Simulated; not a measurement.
Reactions of `[AlH2][O][SiH2][SiH3]`.

Isolated molecules relaxed with PBE0-D4/def2-TZVP; ΔE leaves out vibrations. CCSD(T)/CBS adds triple-zeta CCSD(T) − MP2 to the extrapolated MP2 energy (def2 sets, frozen cores). This one scheme is used for every species. Functionals use def2-TZVPP. B3LYP here is the variant with VWN-RPA as its local correlation; programs differ in this. Elements past krypton have def2 core potentials. For Se, Sn outer-core shells are correlated without core-valence functions, which leaves a few kJ/mol of doubt a bond. Scalar relativity is left out up to krypton. One conformer a species, not always the lowest. Close contacts that the SMILES don't draw, and that count in the energies: H···Al 2.01 Å in `[AlH2][S][AlH][SiH3]`; Se···Al 2.66 Å in `[AlH2][O]C[SeH]`.

| reaction | B3LYP-D4 (eV) | CCSD(T)/CBS(def2) (eV) |
| --- | --- | --- |
| `[AlH2][O][SiH2][SiH3]` + `FBN[SiH3]` → `FBN([SiH3])[SiH3]` + `[AlH2][O][SiH3]` | -0.48 | -0.54 |
| `[AlH2][O][SiH2][SiH3]` + `[OH][Sn]([F])([F])[F]` → `[F][Sn]([F])([F])[O][SiH3]` + `[AlH2][O][SiH3]` | -1.02 | -1.08 |
| `[AlH2][O][SiH2][SiH3]` + `[AlH2][S][AlH][SiH3]` → `[SiH3][AlH][S][SiH3]` + `[AlH2][O][SiH2][AlH2]` | 0.72 | 0.78 |
| `[AlH2][O][SiH2][SiH3]` + H₂S → `[AlH2][O][SiH2]S` + SiH₄ | -0.77 | -0.80 |
| `[AlH2][O][SiH2][SiH3]` + H–F → `[F][AlH2]` + `O[SiH2][SiH3]` | -0.25 | -0.24 |
| `[AlH2][O][SiH2][SiH3]` + `F[SiH2]OC[SeH]` → `F[SiH2]O[SiH2][SiH3]` + `[AlH2][O]C[SeH]` | -0.11 | -0.15 |
| `[AlH2][O][SiH2][SiH3]` + `C1=C[SiH2]C1` → `[AlH2][C]1=C[SiH2]C1` + `O[SiH2][SiH3]` | 1.67 | 1.65 |
| `[AlH2][O][SiH2][SiH3]` + H₂O → `O[SiH2][O][AlH2]` + SiH₄ | -1.22 | -1.21 |
| `[AlH2][O][SiH2][SiH3]` + CH₃SH → `CS[SiH2][SiH3]` + `[OH][AlH2]` | 0.48 | 0.44 |
| `[AlH2][O][SiH2][SiH3]` + `N[CH]([AlH2])[SiH3]` → `NC([SiH3])[SiH3]` + `[AlH2][O][SiH2][AlH2]` | 0.12 | 0.11 |

Largest T1 diagnostic: 0.015, for `[OH][Sn]([F])([F])[F]`.

Wall-clock times of runs on species here (2 to 13 atoms): PBE0-D4/def2-TZVPP single point (27 runs), 0.15 to 8.5 s each on 2 to 8 threads; B3LYP-D4/def2-TZVPP single point (27 runs), 0.25 to 13 s each on 2 to 8 threads; CCSD(T)/def2-TZVPP single point (27 runs), 0.25 s to 10 min each on 2 to 8 threads, plus one NVIDIA H100 GPU for one of the runs; PBE0-D4/def2-TZVP vibrational analysis (23 runs), 0.8 s to 4.4 min each on 2 to 8 threads. They ran on various AMD EPYC, Arm Neoverse and Intel Xeon processors (where recorded). Some hosts and some GPUs were shared, and the program was a development build.
